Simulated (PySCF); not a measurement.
**Bk⁺ (berkelium, charge +1): M06-2X calculation**

Configuration: [Rn] 5f9 7s1, one real determinant. All numbers are calculated (PySCF 2.14, the spin-free X2C one-electron Hamiltonian (Gaussian nucleus), in cc-pVDZ-X2C (9s8p6d4f1g, 100 functions)).

| Property | Result |
| --- | --- |
| Total energy | -32081.28 hartree |
| One-electron energy | -43450.83 hartree |
| Hartree (Coulomb) energy | 11910.57 hartree |
| Exchange-correlation energy | -541.02 hartree |
| ⟨S²⟩ | 12.0118 |
| ⟨L²⟩ | 24.013 |
| Sum of ⟨r⟩ | 53.71 bohr |
| Sum of ⟨r²⟩ | 70.13 bohr² |
| Traceless quadrupole moment −½Σ⟨3z² − r²⟩ along its main axis | -0.333 e·bohr² |
| Langevin diamagnetic susceptibility | -55.5 ×10⁻⁶ cm³/mol |
| Time after the integrals | about 16 core-seconds |

```
shell  electrons  mean orbital energy (hartree)  spread (hartree)  rms radius, mean of both spins (bohr)
 1s α          1                    -4844.71284                 0                                 0.0141
 1s β          1                    -4844.71136                 0                                 0.0141
 2s α          1                     -927.28660                 0                                 0.0570
 2s β          1                     -927.28410                 0                                 0.0570
 2p α          3                     -764.11450           0.00332                                 0.0545
 2p β          3                     -764.11247           0.00302                                 0.0545
 3s α          1                     -239.71456                 0                                  0.146
 3s β          1                     -239.69138                 0                                  0.146
 3p α          3                     -194.63286           0.01578                                  0.152
 3p β          3                     -194.60577           0.01162                                  0.152
 3d α          5                     -155.12629           0.01559                                  0.140
 3d β          5                     -155.09490           0.00642                                  0.140
 4s α          1                      -63.82280                 0                                  0.313
 4s β          1                      -63.80155                 0                                  0.313
 4p α          3                      -48.94797           0.02533                                  0.338
 4p β          3                      -48.92734           0.02189                                  0.338
 4d α          5                      -34.01934           0.02832                                  0.353
 4d β          5                      -33.99714           0.02183                                  0.353
 4f α          7                      -19.02191           0.03039                                  0.346
 4f β          7                      -18.97941           0.02440                                  0.346
 5s α          1                      -15.03069                 0                                  0.637
 5s β          1                      -14.96191                 0                                  0.637
 5p α          3                      -10.17526           0.05024                                  0.718
 5p β          3                      -10.07681           0.03068                                  0.718
 5d α          5                       -5.09621           0.05933                                  0.846
 5d β          5                       -4.92469           0.00603                                  0.846
 6s α          1                       -2.54680                 0                                   1.41
 6s β          1                       -2.41162                 0                                   1.41
 6p α          3                       -1.32129           0.03360                                   1.77
 6p β          3                       -1.21547           0.02539                                   1.77
 5f α          7                       -0.56659           0.05295                                   1.37
 5f β          2                       -0.43609           0.00306                                   1.37
 7s α          1                       -0.39774                 0                                   3.90
```

⟨L²⟩ = 24.01 against 30 for a pure H term, so this real determinant mixes terms. Spin-orbit coupling, absent here, splits the open shell strongly.

Densities and radii are taken from the X2C orbitals without a picture-change correction, which distorts them close to the nucleus.
